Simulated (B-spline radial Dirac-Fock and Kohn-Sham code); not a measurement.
**Form factor and incoherent scattering function of Ru⁺**

System: Ru⁺, [Kr] 4d6 5p1 (an excited configuration).

The computed values come from an atomic code on a B-spline grid: relativistic Hartree-Fock (Dirac-Fock) wave functions, averaged over the configuration. f₀ is the Fourier transform of the spherical electron density, S the Waller-Hartree incoherent function, and s = sin θ/λ. The electron scattering factor follows from the Mott-Bethe formula f_e = 0.023934 Å⁻¹·(Z − f₀)/s².

```tsv
s (Å⁻¹)	f₀	S	f_e (Å)
0	43.000	0.000	–
0.05	42.156	1.092	17.651
0.1	40.113	3.142	9.303
0.15	37.604	5.218	6.804
0.2	34.974	7.215	5.401
0.25	32.379	9.056	4.450
0.3	29.939	10.761	3.739
0.35	27.738	12.371	3.177
0.4	25.811	13.905	2.721
0.45	24.150	15.358	2.346
0.5	22.723	16.719	2.037
0.6	20.410	19.125	1.568
0.7	18.553	21.114	1.243
0.8	16.924	22.772	1.013
0.9	15.410	24.207	0.845
1	13.976	25.497	0.719
1.1	12.630	26.680	0.621
1.2	11.395	27.776	0.542
1.4	9.333	29.726	0.423
1.6	7.832	31.382	0.338
1.8	6.802	32.780	0.275
2	6.102	33.959	0.227
2.5	5.041	36.196	0.149
3	4.240	37.769	0.106
3.5	3.489	38.913	0.079
4	2.833	39.744	0.062
5	1.930	40.784	0.040
6	1.468	41.376	0.028
```

f₀ starts at the number of electrons, 43, and has fallen to half at s ≈ 0.55 Å⁻¹. The sum of ⟨r²⟩ over the electrons is 48.79 bohr². For an ion f_e diverges as s goes to zero, because of the net charge.
